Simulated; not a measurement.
# Reading a saddle point

A first-order saddle point of CH7F2Ga, singlet, PBE0-D4/def2-TZVP, with one imaginary mode of 905i cm⁻¹:

```json
{"atom": "Ga1", "x (Å)": "-1.1805", "y (Å)": "-0.0483", "z (Å)": "-0.3697"}
{"atom": "C2", "x (Å)": "0.8947", "y (Å)": "0.1788", "z (Å)": "-0.7832"}
{"atom": "H3", "x (Å)": "-1.6464", "y (Å)": "-1.2638", "z (Å)": "-1.2233"}
{"atom": "H4", "x (Å)": "-1.8581", "y (Å)": "1.3323", "z (Å)": "-0.1174"}
{"atom": "H5", "x (Å)": "-0.2466", "y (Å)": "-0.4464", "z (Å)": "1.8309"}
{"atom": "F6", "x (Å)": "-1.1654", "y (Å)": "-0.8315", "z (Å)": "1.5048"}
{"atom": "H7", "x (Å)": "0.7879", "y (Å)": "0.2115", "z (Å)": "0.6440"}
{"atom": "F8", "x (Å)": "0.8661", "y (Å)": "0.1248", "z (Å)": "1.7730"}
{"atom": "H9", "x (Å)": "0.5114", "y (Å)": "0.6590", "z (Å)": "-1.6951"}
{"atom": "H10", "x (Å)": "1.3318", "y (Å)": "-0.7782", "z (Å)": "-1.0645"}
{"atom": "H11", "x (Å)": "1.7050", "y (Å)": "0.8620", "z (Å)": "-0.4995"}
```

Program: an electronic-structure code. Basis: def2-TZVPP and def2-QZVPP. Cores are frozen in the correlated methods. Filled d shells of the heavier atoms are correlated. The def2 sets are not built for correlating such inner shells, so the correlated values are less sure here. Extrapolation: Hartree–Fock as exp(−7.88 √X), correlation as X^−2.97.

Q: Which contacts change along the imaginary mode, and what lies on either side? (Judge from chemistry; the calculation decides.)

A: By the calculation: The step is CH₅Ga ([CH3][GaH2]) + HF + HF → GaH₂F ([F][GaH2]) + CH₄ + HF, with the molecules in contact on both sides. Shortening one way: Ga1–F6, C2–H7, H5–F8; lengthening the same way: Ga1–C2, H5–F6, H7–F8.
```json
{"pair": "Ga1–F6", "one side (Å)": "2.25", "saddle (Å)": "2.03", "other side (Å)": "1.80"}
{"pair": "C2–H7", "one side (Å)": "2.07", "saddle (Å)": "1.43", "other side (Å)": "1.09"}
{"pair": "H5–F8", "one side (Å)": "1.59", "saddle (Å)": "1.25", "other side (Å)": "0.94"}
{"pair": "Ga1–C2", "one side (Å)": "2.00", "saddle (Å)": "2.13", "other side (Å)": "2.85"}
{"pair": "H5–F6", "one side (Å)": "0.95", "saddle (Å)": "1.05", "other side (Å)": "1.61"}
{"pair": "H7–F8", "one side (Å)": "0.94", "saddle (Å)": "1.14", "other side (Å)": "2.44"}
```

Q: Which side is lower, and how far does the saddle lie above each? (Judge from chemistry; the value comes from the calculation.)

A: Computed: The side with Ga1–F6, C2–H7, H5–F8 short is lower by 1.012 eV; the saddle lies 1.478 eV above it and 0.466 eV above the other (CCSD(T) at an estimated basis limit (MP2 extrapolated from triple and quadruple zeta, plus CCSD(T) − MP2 in triple zeta); electronic energies).

The T1 diagnostic stays at or below 0.013. The end structure is not quite a true minimum (one mode of 26i cm⁻¹).

Labels in which every atom is bracketed show which atoms are joined, not bond orders.

For scale, one of the runs: CCSD(T)/def2-TZVPP, 239 basis functions, launched by `dft run in.yaml --threads 8 --pin off --events-out ev --progress --plain --max-ram 19148MiB`. The run took 94 s on 8 CPU threads of an Arm Neoverse V2 (shared host), with 4.9 GiB of host memory at its peak.
